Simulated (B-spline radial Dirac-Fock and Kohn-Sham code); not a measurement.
**Elastic and transport cross sections of plutonium for electrons**

The computed values come from an atomic code on a B-spline grid: relativistic (Dirac) partial waves in the static field of the Dirac-Fock atom with Furness-McCarthy exchange, without polarisation or absorption potentials. Below a few hundred eV the neglected polarisation potential matters, most of all at small angles. σ_tr1 and σ_tr2 weight the cross section with 1 − P₁ and 1 − P₂ of cos θ; "backward" is the share scattered beyond 90°.

```tsv
energy (eV)	σ (a₀²)	σ_tr1 (a₀²)	σ_tr2 (a₀²)	σ/σ_tr1	backward (%)
50	52.4	15.3	13.1	3.43	14
65.4	45.4	14.8	10.8	3.07	17
71.7	43.2	15.0	10.9	2.88	18
78.5	40.9	15.2	11.5	2.69	19
96.6	35.6	15.3	13.3	2.32	21
100	34.6	15.2	13.6	2.27	22
128	27.9	13.1	13.9	2.12	22
160	23.3	10.1	12.0	2.31	18
172	22.4	9.13	11.2	2.45	16
200	21.1	7.44	9.77	2.83	12
217	20.7	6.73	9.13	3.07	11
247	20.4	5.87	8.34	3.47	8.8
300	20.2	5.08	7.52	3.97	7.8
309	20.1	4.99	7.42	4.04	7.8
323	20.1	4.88	7.27	4.12	7.9
325	?	?	?	?	?
339	20.0	4.77	7.10	4.20	8.1
392	19.7	4.50	6.60	4.37	8.8
500	18.6	4.11	5.65	4.53	9.7
550	18.1	3.95	5.25	4.58	9.8
562	18.0	3.91	5.16	4.59	9.8
```

Task: Fill in the row for 325 eV.

Result: σ = 20.1 a₀², σ_tr1 = 4.86 a₀², σ_tr2 = 7.25 a₀², σ/σ_tr1 = 4.13, backward 7.9 %. The ratio σ/σ_tr1 is roughly the number of elastic collisions that randomise the direction.
